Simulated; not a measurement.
The numbers below are computed, except where a source is named.
Species: Md3+. Configuration: [Rn] 5f12 (the NIST ground configuration). Level of theory: Dirac Kohn-Sham, PBE, spin-unpolarised, spherical densities, point nucleus; open shells fill j = l - 1/2 first (a radial shooting solver on a logarithmic mesh with Libxc functionals).

Normalised radial functions P(r) = r R(r) (large component), r in bohr:

```
   r/bohr * 6p3/2, o 5f5/2 (the largest magnitude, 0.996, reaches the edge; | marks zero, & curves that meet)
 0.001383                             &
 0.002147                             &
 0.003334                             &
 0.005177                             o*
 0.008039                             o *
  0.01248                             o  *
  0.01938                             o   *
  0.03009                             o    *
  0.04672                             |o*
  0.07255                         *   |   o
   0.1126                       *     |        o
   0.1749                             |  *           o
   0.2716                             |       *  o
   0.4217                     &       |
   0.6547  o                 *        |
    1.017   o                         |                *
    1.579               o             |                        *
    2.451                        o    |          *
    3.806                            o| *
```

6p3/2: eigenvalue -49.990 eV, 4 radial nodes at r = 0.0554, 0.155, 0.349, 0.774 bohr, <r> = 1.60 bohr, 90 % of the charge inside 2.31 bohr. 5f5/2: eigenvalue -36.590 eV, 1 radial node at r = 0.360 bohr, <r> = 1.02 bohr, 90 % of the charge inside 1.62 bohr.

Time and hardware: the calculation behind this needed 0.24 s of wall time on one thread (processor not recorded).
